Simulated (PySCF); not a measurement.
**Calibrating a computed adiabatic ionisation energy**

Computed at ωB97X-D3(BJ)/ma-def2-TZVP // PBE0-D3(BJ)/def2-SVP with PySCF (density fitting, grid level 2). ωB97X-D3(BJ) is ωB97X-V with D3(BJ) in place of VV10. Zero-point energies come from unscaled PBE0-D3(BJ)/def2-SVP harmonic frequencies.

| molecule | computed / eV | measured / eV |
| --- | --- | --- |
| `CN(C)BN(C)C` (C4H13BN2) | 7.79 | 7.76 |
| `CB(C)N(C)C` (C4H12BN) | 8.40 | 8.92 |
| methylarsine, `C[AsH2]` (CH5As) | 8.98 | 8.50 |
| arsine, `[AsH3]` (AsH3) | 9.74 | 10.03 |
| trimethylborane, `CB(C)C` (C3H9B) | 9.86 | 10.40 |
| chlorodimethylborane, `CB(C)Cl` (C2H6BCl) | 10.37 | ? |
| boron tribromide, `BrB(Br)Br` (BBr3) | 10.79 | 10.51 |
| borane, `B` (BH3) | 12.00 | 12.03 |

Question: Fit a straight line to the complete rows and predict the measured value of chlorodimethylborane, `CB(C)Cl` (C2H6BCl).

Answer: measured = 0.383 + 0.969·computed (7 points, rms 0.36 eV, correlation 0.963). At 10.37 this gives 10.43 eV; the measured value is 10.20 eV, so the fit is off by 0.23.

Measured values: NIST Chemistry WebBook, evaluated or the median of agreeing entries.

`CB(C)N(C)C` (C4H12BN), methylarsine, trimethylborane: the gap is larger than usual, and may come from another state, site, conformer or species, from an onset or band maximum that doesn't mark the energy named, from the functional or basis, or from an outlying measurement.

(chlorodimethylborane) Structures, frequencies and single points took 6.9 min of wall time on 1 thread of Arm Neoverse V1 (shared host), launched as `OMP_NUM_THREADS=1 python redox_run.py task.json out`.
